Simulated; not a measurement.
Kohn–Sham single points on CH$_{7}$AlOSSi.

```yaml
crystal:
  periodic: [false, false, false]
  atoms:
    - {symbol: O, position_ang: [-1.281694, -0.028812, 0.259253]}
    - {symbol: C, position_ang: [-0.302410, 0.510230, 1.216828]}
    - {symbol: Si, position_ang: [1.283904, -0.464113, 0.689807]}
    - {symbol: Al, position_ang: [-0.242045, -0.972341, -1.160852]}
    - {symbol: S, position_ang: [-0.196167, 0.409848, -2.897852]}
    - {symbol: H, position_ang: [-2.026069, 0.563545, 0.106512]}
    - {symbol: H, position_ang: [-0.201822, 1.584575, 1.050072]}
    - {symbol: H, position_ang: [-0.681967, 0.330658, 2.223204]}
    - {symbol: H, position_ang: [1.638660, -1.430652, 1.766641]}
    - {symbol: H, position_ang: [2.407144, 0.508477, 0.574568]}
    - {symbol: H, position_ang: [-1.000232, -2.333393, -1.446535]}
    - {symbol: H, position_ang: [0.679798, 1.266878, -2.347548]}
basis:
  gaussian: {orbitals: def2-TZVPP}
hamiltonian: {xc: r2scan, dispersion: d4}
output: {forces: true, orbitals: {seedname: orbitals}}
```

```sh
$ dft run in.yaml --threads 4 --pin off --events-out ev --progress --plain --max-ram 10444MiB
```

Shortened log:

```
Functional definition: r2SCAN
  name "r2SCAN"
  cite "Furness, Kaplan, Ning, Perdew & Sun, J. Phys. Chem. Lett. 11, 8208 (2020) doi:10.1021/acs.jpclett.0c02405"
  cite "Furness, Kaplan, Ning, Perdew & Sun, J. Phys. Chem. Lett. 11, 9248 (2020) doi:10.1021/acs.jpclett.0c03077"
  parent r2scan
  parameter k0 = 0.174
  parameter k1 = 0.065
  parameter a1 = 4.9479
  exchange = r2scan_x(k0 = k0, k1 = k1, a1 = a1)
  correlation = r2scan_c
1585 factors; their error is unknown
mean field evaluation 1: about -28501.0799 eV, gradient 5.5e1 eV
mean field evaluation 2: about -28492.2875 eV, gradient 8.6e1 eV
mean field evaluation 4: about -28507.5040 eV, gradient 5.4e0 eV
mean field evaluation 8: about -28507.5573 eV, gradient 1.9e-1 eV
mean field evaluation 16: about -28507.5245 eV, gradient 6.5e-4 eV
mean field -28507.52447096 eV, -1047.6322012138 hartree, gradient 6.4e-5 eV, S^2 0.000000; 0 other end points of the search recorded, 0 dependent functions left out
the calculation of the forces begins
reference -28507.52448570 eV, -1047.6322017553 hartree; 32, 32 occupied and 254, 254 virtual orbitals, 1585 factors
Total energy: -28507.60132477 eV, -1047.6350255392 hartree
Atom 0 at    -1.281694    -0.028812     0.259253 Å, force    -0.243615    -0.186824    -0.262820 eV/Å
Atom 1 at    -0.302410     0.510230     1.216828 Å, force     0.261382     0.145965     0.242438 eV/Å
Atom 2 at     1.283904    -0.464113     0.689807 Å, force     0.103826    -0.044262     0.018781 eV/Å
Atom 3 at    -0.242045    -0.972341    -1.160852 Å, force    -0.038930    -0.017367     0.034791 eV/Å
Atom 4 at    -0.196167     0.409848    -2.897852 Å, force    -0.005567     0.015330    -0.049420 eV/Å
Atom 5 at    -2.026069     0.563545     0.106512 Å, force    -0.045747     0.037206     0.003790 eV/Å
Atom 6 at    -0.201822     1.584575     1.050072 Å, force    -0.016910    -0.001899     0.002424 eV/Å
Atom 7 at    -0.681967     0.330658     2.223204 Å, force    -0.011793     0.009480    -0.005551 eV/Å
Atom 8 at     1.638660    -1.430652     1.766641 Å, force    -0.001793     0.020031     0.001405 eV/Å
Atom 9 at     2.407144     0.508477     0.574568 Å, force    -0.011084    -0.008111     0.010130 eV/Å
Atom 10 at    -1.000232    -2.333393    -1.446535 Å, force     0.009375     0.026656     0.000047 eV/Å
Atom 11 at     0.679798     1.266878    -2.347548 Å, force     0.000856     0.003794     0.003985 eV/Å
Dipole moment:    -0.274361     0.457596     0.704938 e Å
```

Run time 7.5 s (4 threads of an Arm Neoverse V1 on a shared host); peak host memory 0.48 GiB.

Changing it to `hamiltonian: {xc: pbe, dispersion: d4}` (abridged; 3.8 s):

```
Functional definition: PBE
mean field evaluation 16: about -28495.0524 eV, gradient 7.5e-4 eV
mean field -28495.05239718 eV, -1047.1738609562 hartree, gradient 5.9e-5 eV, S^2 0.000000
Total energy: -28495.36199412 eV, -1047.1852384338 hartree
Atom 0 force    -0.074376    -0.408202    -0.116412 eV/Å
Atom 1 force     0.209987     0.079169     0.150796 eV/Å
Atom 2 force     0.067559    -0.076615    -0.072725 eV/Å
Atom 3 force     0.094924    -0.095472    -0.029569 eV/Å
Atom 4 force    -0.162271    -0.060119    -0.255784 eV/Å
Atom 5 force    -0.367878     0.297032    -0.075399 eV/Å
Atom 6 force     0.036381     0.224737    -0.015727 eV/Å
Atom 7 force    -0.063936    -0.031310     0.225394 eV/Å
Atom 8 force     0.039306    -0.096039     0.120138 eV/Å
Atom 9 force     0.116603     0.099602    -0.011179 eV/Å
Atom 10 force    -0.056555    -0.088282    -0.028186 eV/Å
Atom 11 force     0.160256     0.155499     0.108653 eV/Å
Dipole moment:    -0.275922     0.446421     0.670361 e Å
```
